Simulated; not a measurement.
Reactions of `CBCOC`.

Gas-phase electronic energies from the program, PBE0-D4/def2-TZVP geometries. CBS: MP2 limit from def2 TZ/QZ plus the TZ coupled-cluster correction, frozen cores. This one scheme is used for every species. DFT in def2-TZVPP. B3LYP here is the variant with VWN-RPA as its local correlation; programs differ in this. Elements past krypton have def2 core potentials. For I, Se outer-core shells are correlated without core-valence functions, which leaves a few kJ/mol of doubt a bond. Scalar relativity is left out up to krypton. Each species was taken in one conformer, which may not be the lowest. Close contacts that the SMILES don't draw, and that count in the energies: S···B 2.15 Å in `CBCS`.

```json
{"reaction": "`CBCOC` + `NCCO` → `CBCN` + `COCCO`", "CCSD(T)/CBS(def2) (eV)": "-0.02"}
{"reaction": "`CBCOC` + HI → `COCI` + `BC`", "CCSD(T)/CBS(def2) (eV)": "0.37"}
{"reaction": "`CBCOC` + `C#CN` → `C#CNC` + `CBCO`", "CCSD(T)/CBS(def2) (eV)": "?"}
{"reaction": "`CBCOC` + `N=C[SiH2]N` → `COCBC=N` + `C[SiH2]N`", "CCSD(T)/CBS(def2) (eV)": "-0.05"}
{"reaction": "`CBCOC` + `C=[Se]` → `CBC=[Se]` + dimethyl ether", "CCSD(T)/CBS(def2) (eV)": "?"}
{"reaction": "`CBCOC` + `F[SiH]([SiH3])S` → `CS[SiH](F)[SiH3]` + `BCOC`", "CCSD(T)/CBS(def2) (eV)": "0.71"}
{"reaction": "`CBCOC` + `NBN` → `CBNBN` + dimethyl ether", "CCSD(T)/CBS(def2) (eV)": "-1.24"}
{"reaction": "`CBCOC` → `CBCCO`", "CCSD(T)/CBS(def2) (eV)": "-0.48"}
{"reaction": "`CBCOC` + `[CH2]1[AlH][SiH2]1` → `BCOC` + `C[SiH]1[CH2][AlH]1`", "CCSD(T)/CBS(def2) (eV)": "?"}
{"reaction": "`CBCOC` + H₂S → `CBCS` + CH₃OH", "CCSD(T)/CBS(def2) (eV)": "-0.45"}
```

(1) Fill in the missing values. (An estimate is asked.)

Largest T1 diagnostic: 0.018, for `CBC=[Se]`.

## Answers

(1) Computed: `CBCOC` + `C#CN` → `C#CNC` + `CBCO`: -0.06 eV; `CBCOC` + `C=[Se]` → `CBC=[Se]` + dimethyl ether: -0.24 eV; `CBCOC` + `[CH2]1[AlH][SiH2]1` → `BCOC` + `C[SiH]1[CH2][AlH]1`: +0.16 eV.

Wall times of runs on species here (2 to 14 atoms): PBE0-D4/def2-TZVPP single point (27 runs), 0.25 to 8 s each on 2 to 4 threads; PBE0-D4/def2-TZVP relaxation (27 runs), 0.6 s to 2 min each on 2 to 4 threads, plus one NVIDIA H100 GPU for one of the runs; CCSD(T)/def2-TZVPP single point (27 runs), 0.3 s to 9.5 min each on 2 to 4 threads, plus one NVIDIA H100 GPU for 2 of the runs; PBE0-D4/def2-TZVP vibrational analysis (23 runs), 2.9 s to 4.9 min each on 2 to 4 threads. They ran on various AMD EPYC, Arm Neoverse and Intel Xeon processors (where recorded). Some hosts and some GPUs were shared with other jobs. The program was a development build.
